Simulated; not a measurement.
Start from `CC[O][SbH][CH3]` and change one atom or group to get `CCOCN`.

PBE0-D4/def2-TZVP geometries, multiplicity 1. Each molecule was computed in one conformer, which needn't be the lowest.

Elements past krypton have def2 core potentials.

```csv
property,`CC[O][SbH][CH3]`
HOMO energy (B3LYP/def2-TZVPP) / eV,-6.97
size of the dipole moment (B3LYP/def2-TZVPP) / D,1.50
HOMO energy (ωB97M-V/def2-TZVPP) / eV,-9.27
LUMO energy (ωB97M-V/def2-TZVPP) / eV,1.07
HOMO energy (PBE/def2-TZVPP) / eV,-5.94
LUMO energy (PBE0/def2-TZVPP) / eV,-0.64
```

**Question.** Give the same properties after the change, and the shifts. (An estimate is asked.)

**Answer.** Computed: 
| property | `CCOCN` | shift |
| --- | --- | --- |
| HOMO energy (B3LYP/def2-TZVPP) / eV | -7.16 | -0.19 |
| size of the dipole moment (B3LYP/def2-TZVPP) / D | 0.83 | -0.67 |
| HOMO energy (ωB97M-V/def2-TZVPP) / eV | -9.81 | -0.54 |
| LUMO energy (ωB97M-V/def2-TZVPP) / eV | 2.65 | 1.58 |
| HOMO energy (PBE/def2-TZVPP) / eV | -5.78 | 0.16 |
| LUMO energy (PBE0/def2-TZVPP) / eV | 1.25 | 1.89 |

With PBE0 the HOMO falls by 0.23 eV and the LUMO rises by 1.89 eV, so the gap widens by about 2.12 eV. PBE moves the HOMO by 0.16 eV and ωB97M-V by -0.54 eV. Dipoles are sizes alone; their direction can turn.

B3LYP here is the variant with VWN-RPA as its local correlation; programs differ in this.

Spin–orbit coupling is left out; it splits and shifts lone-pair levels of the heavy atoms by tenths of an eV.

Positive LUMOs are unbound, so they and the gaps depend on the basis.

Wall times of runs on species here (14 atoms): PBE0-D4/def2-TZVPP single point (2 runs), 2.1 to 3.2 s each on 2 to 4 threads, plus one NVIDIA H100 GPU for one of the runs; PBE0-D4/def2-TZVP relaxation (2 runs), 19 to 21 s each on 2 to 4 threads, plus one NVIDIA H100 GPU for one of the runs. They ran on AMD EPYC 7R13 or Arm Neoverse V1. The hosts and some GPUs were shared, so the times are rough. The program was a development build.
